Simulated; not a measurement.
Nudged elastic band run: BFH₄O₂

The input (input.yaml):

```yaml
crystal:
  periodic: [false, false, false]
  atoms:
    - { symbol: B, position_ang: [-0.16304, -0.686478, -0.119363] }
    - { symbol: O, position_ang: [0.016344, -0.381761, 1.190072] }
    - { symbol: H, position_ang: [-0.809157, -0.256149, 1.656119] }
    - { symbol: O, position_ang: [0.883108, -0.900063, -0.936636] }
    - { symbol: H, position_ang: [1.718183, -0.808148, -0.480285] }
    - { symbol: F, position_ang: [-1.387115, -0.780083, -0.619049] }
    - { symbol: H, position_ang: [0.249579, 2.937438, 1.379571] }
    - { symbol: H, position_ang: [0.302698, 2.204144, 1.350271] }
basis:
  gaussian: { orbitals: "6-31G*" }
hamiltonian:
  xc: { name: BHLYP }
  dispersion: d4
neb:
  order_check: false
  images: 7
  f_tol: 0.05
  max_iterations: 60
  spring: 20.0
  final_atoms:
    - { symbol: B, position_ang: [0.06691795, 0.36325743, -0.46530056] }
    - { symbol: O, position_ang: [0.06584343, 0.15922825, 1.95217008] }
    - { symbol: H, position_ang: [-0.87180709, -0.03531693, 1.98309707] }
    - { symbol: O, position_ang: [1.25127141, -0.18949539, -0.77342821] }
    - { symbol: H, position_ang: [1.21459157, -1.14674505, -0.76836284] }
    - { symbol: F, position_ang: [-1.0337856, -0.39572792, -0.41072165] }
    - { symbol: H, position_ang: [-0.04044115, 1.54179592, -0.43292268] }
    - { symbol: H, position_ang: [0.15800948, 1.0319037, 2.33616879] }
  initial_path:
    images:
      - { positions_ang: [[-0.16304, -0.686478, -0.119363], [0.016344, -0.381761, 1.190072], [-0.809157, -0.256149, 1.656119], [0.883108, -0.900063, -0.936636], [1.718183, -0.808148, -0.480285], [-1.387115, -0.780083, -0.619049], [0.249579, 2.937438, 1.379571], [0.302698, 2.204144, 1.350271]] }
      - { positions_ang: [[-0.12397674, -0.52527935, -0.08442906], [0.01990337, -0.25423531, 1.33548956], [-0.82377888, -0.22451365, 1.78076691], [0.96207004, -0.69898728, -0.87962154], [1.66571709, -0.86977707, -0.55465141], [-1.33122042, -0.6147064, -0.61697013], [0.19987318, 2.55562086, 1.12225635], [0.24201234, 1.9607782, 1.31785934]] }
      - { positions_ang: [[-0.08491348, -0.3640807, -0.04949513], [0.02346275, -0.12670963, 1.48090711], [-0.83840075, -0.1928783, 1.90541482], [1.04103209, -0.49791155, -0.82260708], [1.61325118, -0.93140615, -0.62901783], [-1.27532584, -0.44932979, -0.61489127], [0.15016737, 2.17380373, 0.8649417], [0.18132668, 1.71741239, 1.28544768]] }
      - { positions_ang: [[-0.04585022, -0.20288205, -0.01456119], [0.02702212, 0.00081606, 1.62632467], [-0.85302263, -0.16124295, 2.03006273], [1.11999413, -0.29683583, -0.76559262], [1.56078527, -0.99303522, -0.70338424], [-1.21943126, -0.28395319, -0.6128124], [0.10046155, 1.79198659, 0.60762704], [0.12064103, 1.47404659, 1.25303602]] }
      - { positions_ang: [[-0.00678696, -0.0416834, 0.02037274], [0.0305815, 0.12834175, 1.77174222], [-0.8676445, -0.1296076, 2.15471064], [1.19895618, -0.09576011, -0.70857816], [1.50831936, -1.0546643, -0.77775065], [-1.16353668, -0.11857659, -0.61073354], [0.05075574, 1.41016946, 0.35031239], [0.05995537, 1.23068079, 1.22062436]] }
      - { positions_ang: [[0.01163927, 0.05955181, -0.10104558], [0.03939698, 0.13606337, 1.81684919], [-0.86868515, -0.10603494, 2.11180724], [1.21203498, -0.11919393, -0.72479067], [1.43488742, -1.07768449, -0.7754037], [-1.13109891, -0.18786442, -0.56073056], [0.02795651, 1.44307607, 0.15450362], [0.0844689, 1.18098652, 1.49951047]] }
      - { positions_ang: [[0.0300655, 0.16078702, -0.22246391], [0.04821246, 0.143785, 1.86195615], [-0.8697258, -0.08246227, 2.06890385], [1.22511379, -0.14262775, -0.74100318], [1.36145547, -1.10070467, -0.77305675], [-1.09866114, -0.25715226, -0.51072759], [0.00515729, 1.47598269, -0.04130515], [0.10898242, 1.13129225, 1.77839658]] }
      - { positions_ang: [[0.04849172, 0.26202222, -0.34388224], [0.05702795, 0.15150662, 1.90706312], [-0.87076644, -0.0588896, 2.02600046], [1.2381926, -0.16606157, -0.7572157], [1.28802352, -1.12372486, -0.77070979], [-1.06622337, -0.32644009, -0.46072462], [-0.01764193, 1.5088893, -0.23711391], [0.13349595, 1.08159797, 2.05728268]] }
      - { positions_ang: [[0.06691795, 0.36325743, -0.46530056], [0.06584343, 0.15922825, 1.95217008], [-0.87180709, -0.03531693, 1.98309707], [1.25127141, -0.18949539, -0.77342821], [1.21459157, -1.14674505, -0.76836284], [-1.0337856, -0.39572792, -0.41072165], [-0.04044115, 1.54179592, -0.43292268], [0.15800948, 1.0319037, 2.33616879]] }
```

Launched with:

```bash
$ dft run input.yaml --threads 1 --pin off --max-ram 2048MiB --backend cpu --events-out ev --progress --plain --runs-dir out
```

Output, in part (warnings, iteration lines, the closing report on the highest movable image, with atoms numbered from 0):

```
NEB end point (image 0): max|allowed force component| = 9.012e-3 eV/Å (the criterion of neb.relax_end_points is 1.000e-2)
NEB end point (image 8): max|allowed force component| = 1.345e-2 eV/Å (the criterion of neb.relax_end_points is 1.000e-2)
NEB iter   1: max|band force component| = 2.172e1 eV/Å  barrier→ = 4.2727 eV  barrier← = 3.1934 eV  Δτ_max = 0.2000 Å  (226 SCF iters)
NEB iter   2: max|band force component| = 3.720e0 eV/Å  barrier→ = 3.2563 eV  barrier← = 2.1770 eV  Δτ_max = 0.2000 Å  (202 SCF iters)
NEB iter   3: max|band force component| = 2.557e0 eV/Å  barrier→ = 3.1086 eV  barrier← = 2.0293 eV  Δτ_max = 0.1649 Å  (206 SCF iters)
NEB iter   4: max|band force component| = 3.017e0 eV/Å  barrier→ = 3.2413 eV  barrier← = 2.1620 eV  Δτ_max = 0.0873 Å  (200 SCF iters)
NEB iter   5: max|band force component| = 1.471e0 eV/Å  barrier→ = 2.8940 eV  barrier← = 1.8147 eV  Δτ_max = 0.1708 Å  (203 SCF iters)
NEB iter   6: max|band force component| = 1.196e0 eV/Å  barrier→ = 2.7509 eV  barrier← = 1.6716 eV  Δτ_max = 0.0887 Å  (201 SCF iters)
NEB iter   7: max|band force component| = 1.383e0 eV/Å  barrier→ = 2.6772 eV  barrier← = 1.5979 eV  Δτ_max = 0.0453 Å  (192 SCF iters)
NEB iter   8: max|band force component| = 8.847e-1 eV/Å  barrier→ = 2.6139 eV  barrier← = 1.5346 eV  Δτ_max = 0.0440 Å  (195 SCF iters)
NEB iter   9: max|band force component| = 7.907e-1 eV/Å  barrier→ = 2.5734 eV  barrier← = 1.4941 eV  Δτ_max = 0.0853 Å  (198 SCF iters)
NEB iter  10: max|band force component| = 7.201e-1 eV/Å  barrier→ = 2.4353 eV  barrier← = 1.3560 eV  Δτ_max = 0.0902 Å  (190 SCF iters)
NEB iter  11: max|band force component| = 1.376e0 eV/Å  barrier→ = 2.1874 eV  barrier← = 1.1081 eV  Δτ_max = 0.0449 Å  (199 SCF iters)
NEB iter  12: max|band force component| = 1.045e0 eV/Å  barrier→ = 2.0272 eV  barrier← = 0.9479 eV  Δτ_max = 0.0448 Å  (191 SCF iters)
NEB iter  13: max|band force component| = 8.813e-1 eV/Å  barrier→ = 1.9382 eV  barrier← = 0.8589 eV  Δτ_max = 0.0894 Å  (189 SCF iters)
NEB iter  14: max|band force component| = 9.726e-1 eV/Å  barrier→ = 1.9128 eV  barrier← = 0.8335 eV  Δτ_max = 0.0896 Å  (200 SCF iters)
NEB iter  15: max|band force component| = 9.203e-1 eV/Å  barrier→ = 2.2837 eV  barrier← = 1.2044 eV  Δτ_max = 0.0895 Å  (198 SCF iters)
NEB iter  16: max|band force component| = 9.561e-1 eV/Å  barrier→ = 2.6729 eV  barrier← = 1.5936 eV  Δτ_max = 0.0448 Å  (205 SCF iters)
NEB iter  17: max|band force component| = 1.069e0 eV/Å  barrier→ = 2.7404 eV  barrier← = 1.6611 eV  Δτ_max = 0.0224 Å  (192 SCF iters)
NEB iter  18: max|band force component| = 6.642e-1 eV/Å  barrier→ = 2.7048 eV  barrier← = 1.6255 eV  Δτ_max = 0.0448 Å  (195 SCF iters)
NEB iter  19: max|band force component| = 6.241e-1 eV/Å  barrier→ = 2.6805 eV  barrier← = 1.6012 eV  Δτ_max = 0.0900 Å  (191 SCF iters)
NEB iter  20: max|band force component| = 5.481e-1 eV/Å  barrier→ = 2.5464 eV  barrier← = 1.4671 eV  Δτ_max = 0.0897 Å  (197 SCF iters)
NEB iter  21: max|band force component| = 1.220e0 eV/Å  barrier→ = 2.4819 eV  barrier← = 1.4026 eV  Δτ_max = 0.0449 Å  (192 SCF iters)
NEB iter  22: max|band force component| = 7.837e-1 eV/Å  barrier→ = 2.4481 eV  barrier← = 1.3688 eV  Δτ_max = 0.0449 Å  (197 SCF iters)
NEB iter  23: max|band force component| = 1.349e0 eV/Å  barrier→ = 2.3578 eV  barrier← = 1.2785 eV  CI = image 4  Δτ_max = 0.0908 Å  (194 SCF iters)
NEB iter  24: max|band force component| = 9.468e-1 eV/Å  barrier→ = 2.6038 eV  barrier← = 1.5245 eV  CI = image 4  Δτ_max = 0.1774 Å  (194 SCF iters)
NEB iter  25: max|band force component| = 7.954e-1 eV/Å  barrier→ = 2.6485 eV  barrier← = 1.5692 eV  CI = image 4  Δτ_max = 0.0896 Å  (197 SCF iters)
NEB iter  26: max|band force component| = 6.318e-1 eV/Å  barrier→ = 2.6518 eV  barrier← = 1.5725 eV  CI = image 4  Δτ_max = 0.0896 Å  (193 SCF iters)
NEB iter  27: max|band force component| = 9.228e-1 eV/Å  barrier→ = 2.6486 eV  barrier← = 1.5693 eV  CI = image 4  Δτ_max = 0.0450 Å  (181 SCF iters)
NEB iter  28: max|band force component| = 2.869e-1 eV/Å  barrier→ = 2.6474 eV  barrier← = 1.5681 eV  CI = image 4  Δτ_max = 0.0605 Å  (185 SCF iters)
NEB iter  29: max|band force component| = 1.198e-1 eV/Å  barrier→ = 2.6467 eV  barrier← = 1.5674 eV  CI = image 4  Δτ_max = 0.0381 Å  (168 SCF iters)
NEB iter  30: max|band force component| = 1.083e-1 eV/Å  barrier→ = 2.6464 eV  barrier← = 1.5671 eV  CI = image 4  Δτ_max = 0.0636 Å  (171 SCF iters)
NEB iter  31: max|band force component| = 6.907e-2 eV/Å  barrier→ = 2.6464 eV  barrier← = 1.5671 eV  CI = image 4  Δτ_max = 0.0900 Å  (160 SCF iters)
NEB iter  32: max|band force component| = 4.149e-1 eV/Å  barrier→ = 2.6464 eV  barrier← = 1.5671 eV  CI = image 4  Δτ_max = 0.0453 Å  (154 SCF iters)
NEB iter  33: max|band force component| = 2.998e-1 eV/Å  barrier→ = 2.6464 eV  barrier← = 1.5671 eV  CI = image 4  Δτ_max = 0.0450 Å  (156 SCF iters)
NEB iter  34: max|band force component| = 4.580e-2 eV/Å  barrier→ = 2.6464 eV  barrier← = 1.5671 eV  CI = image 4  Δτ_max = 0.0000 Å  (335 SCF iters)
Total energy: -7549.99383441 eV, -277.4571558450 hartree
Atom 0 at    -0.071241     0.136929     0.010750 Å, force    -0.000576     0.000198     0.000036 eV/Å
Atom 1 at     0.080962    -0.078376     1.557869 Å, force     0.000539    -0.000486    -0.002530 eV/Å
Atom 2 at    -0.783628    -0.258763     1.941905 Å, force    -0.000129     0.000609     0.000337 eV/Å
Atom 3 at     0.866431    -0.490674    -0.751290 Å, force     0.000464     0.000608     0.000445 eV/Å
Atom 4 at     1.717180    -0.563080    -0.324305 Å, force    -0.000543    -0.000665     0.000247 eV/Å
Atom 5 at    -1.355959     0.031096    -0.355032 Å, force     0.001837     0.000417     0.001441 eV/Å
Atom 6 at     0.197552     1.493850     0.195547 Å, force    -0.000458    -0.000403    -0.000441 eV/Å
Atom 7 at     0.159303     1.057918     1.145257 Å, force    -0.001134    -0.000279     0.000464 eV/Å
Dipole moment:     0.132026     0.127261     0.588787 e Å
```

The run converged. Beside the main top the profile has a ripple of under 15 meV (maxima at images 4, 7), which may be a very shallow well or noise. Neighbouring images differ by up to 2.2 eV, so the band resolves the path poorly. The order of the point at the top wasn't checked. The orbitals stay closed-shell, which can raise the energy where a bond breaks towards radicals; this wasn't checked here.

Final band (atoms are numbered from 1 in the order of the input):

| image | path coordinate (Å) | energy (eV) | B1–O2 (Å) | H7–H8 (Å) | B1–H7 (Å) |
| --- | --- | --- | --- | --- | --- |
| 0 | 0.00 | 0.00 | 1.36 | 0.74 | 3.94 |
| 1 | 0.81 | 0.00 | 1.36 | 0.74 | 3.48 |
| 2 | 1.61 | 0.03 | 1.36 | 0.73 | 2.79 |
| 3 | 2.42 | 0.42 | 1.37 | 0.74 | 2.11 |
| 4 | 3.23 | 2.65 | 1.57 | 1.05 | 1.40 |
| 5 | 4.43 | 1.13 | 2.21 | 2.31 | 1.19 |
| 6 | 5.63 | 1.12 | 2.77 | 3.74 | 1.19 |
| 7 | 6.83 | 1.14 | 2.96 | 3.90 | 1.18 |
| 8 | 8.04 | 1.08 | 2.43 | 2.82 | 1.18 |

The run took 6.8 min on 1 thread of Arm Neoverse V2, with other jobs on the host, peak memory 0.12 GiB.
